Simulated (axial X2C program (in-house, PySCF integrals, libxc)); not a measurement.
## What spin–orbit coupling does to RaO⁺

Calculated with an in-house relativistic program for diatomic molecules. Spin-free means the one-electron spin-free X2C Hamiltonian; two-component (2c) means X2C with spin–orbit coupling and atomic mean-field two-electron Coulomb and Gaunt terms, so the difference of the two also holds small scalar two-electron terms. Basis: Ra dyall-cv3z [15s17p11d7f1g], O dyall-av3z [7s6p3d2f] (cores contracted in-house); Gaussian nuclei, density fitting, unrestricted open shells. Masses: Ra 226.025 u, O 15.995 u.

Spin-free state: M_S = 1/2, Λ = 0 (beyond evenly filled blocks: σα); fragments Ra+ + O.

```tsv
level	Re (Å)	ωe (cm⁻¹)	De (eV)	μ (D)
PBE0	2.135	528.7	3.586	-5.81
B3LYP	2.162	511.9	3.492	-5.98
```

Dipoles are positive if O is the positive end and refer to the centre of mass.

Two-component determinant lowest at the distance of the search:

Ω = 1/2 (⟨Sz⟩ = 0.50, ⟨Lz⟩ = 0.00 at PBE0); fragments Ra+ + O.

```tsv
level	Re (Å)	ωe (cm⁻¹)	De (eV)	μ (D)
PBE0	2.129	531.4	3.615	-5.75
B3LYP	2.155	514.5	3.524	-5.91
```

Question: From the two tables, how do the constants change at the PBE0 level (2c against spin-free)?

Answer: At the PBE0 level Re drops by 0.006 Å and ωe goes up by 2.7 cm⁻¹; De is not compared, since the atomic limits differ or miss part of their spin–orbit lowering.

Occupations by symmetry block were frozen at the best pattern of an incomplete PBE0 search. De is counted from the lowest determinant-based energies of the atoms at the same level, without counterpoise correction. Density functionals use the spin component along the axis (collinear). The 2c atoms are single determinants rather than J levels; their spin–orbit lowering is only partly caught, and De is too large by that part. This holds for PBE0, B3LYP. PBE0 can misorder states that lie within some tenths of an eV, so this need not be the ground state of the molecule. The nearest other spin-free determinant of the search, M_S = 1/2, Λ = 1, lies 0.49 eV up at the distance of the search. Without a current term, density functionals place determinants with orbital angular momentum somewhat too high.

Run times: 4 timed runs behind this (inputs of 2 atoms) needed 7.9 to 14 s of wall time each, on one thread of Arm Neoverse V1. The hosts were shared, so the times are rough.
